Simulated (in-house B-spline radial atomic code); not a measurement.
## RPA and G0W0 on PBEsol: Rf2+

Configuration [Rn] 5f14 7s2, mean-field start PBEsol. Computed with an all-electron radial atomic-structure program (B-spline basis): all electrons, scalar-relativistic (spin-free one-electron X2C), finite nucleus, each spin shell either full or empty, empty states to l = 9 with an (l + 1/2)⁻⁴ tail; G0W0 by contour deformation at full frequency.

Without the two-electron picture change, the correlation of inner shells comes somewhat too large for so heavy an element.

Command:
```bash
python run_gw.py task.json out
```
Settings (radii: box in bohr, nucleus in fm):
```
Z                        104
electrons                102
configuration            [Rn] 5f14 7s2
hamiltonian              x2c
method                   pbesol
lmax                     9
rms_radius               5.95324
spin_polarised           False
box_radius               17.55
intervals                68
ion_configuration        [Rn] 5f14 7s1
```

Cost of the run: 39 s on 1 thread of Arm Neoverse N1, on a shared host.

Energies (hartree):

```tsv
term	value
mean-field total	-38518.70378
Hartree-Fock functional on these orbitals	-38516.01229
direct second order	-11.661
second-order exchange	2.7911
SOSEX correction	2.5889
```

What is the RPA correlation energy, and what remains with SOSEX?

RPA gives -10.017 hartree (-2.67 eV per electron); RPA + SOSEX gives -7.4281, and the second-order doubles -8.8697 hartree (no singles). SOSEX takes back 26 % of the RPA value.

Quasi-particle levels (eV):

```json
{"level": "7s", "occupied": "yes", "mean field": "-20.274", "Σx - vxc": "-1.92", "Σc": "?", "QP weight": "?", "G0W0": "?"}
{"level": "6d", "occupied": "no", "mean field": "-18.237", "Σx - vxc": "6.26", "Σc": "-1.64", "QP weight": "0.665", "G0W0": "-13.621"}
```

G0W0 = mean field + (Σx - vxc) + Σc, with Σc (partial-wave tail included) taken at the quasi-particle energy. Only the outer levels were computed. Levels of low weight are left out.

Where does G0W0 put 7s?

At -24.118 eV, with Σc = -1.92 eV and a quasi-particle weight of 0.913. The tabulated removal energy is 23.84 ± 0.04 eV (NIST, tabulated theory); the calculation leaves out spin-orbit coupling, Breit and QED terms, and what these don't explain is the method's own error.

What does it cost to remove one electron (to [Rn] 5f14 7s1) by differences of total energies, each species on its own start (correlation terms add to the Hartree-Fock functional)?

PBEsol 23.742 eV, Hartree-Fock functional 22.021 eV, + RPA 24.207 eV, + RPA + SOSEX 23.830 eV, + second order 25.594 eV. Tabulated: 23.84 ± 0.04 eV (NIST, tabulated theory); the calculation leaves out spin-orbit coupling, Breit and QED terms, and what these don't explain is the method's own error.
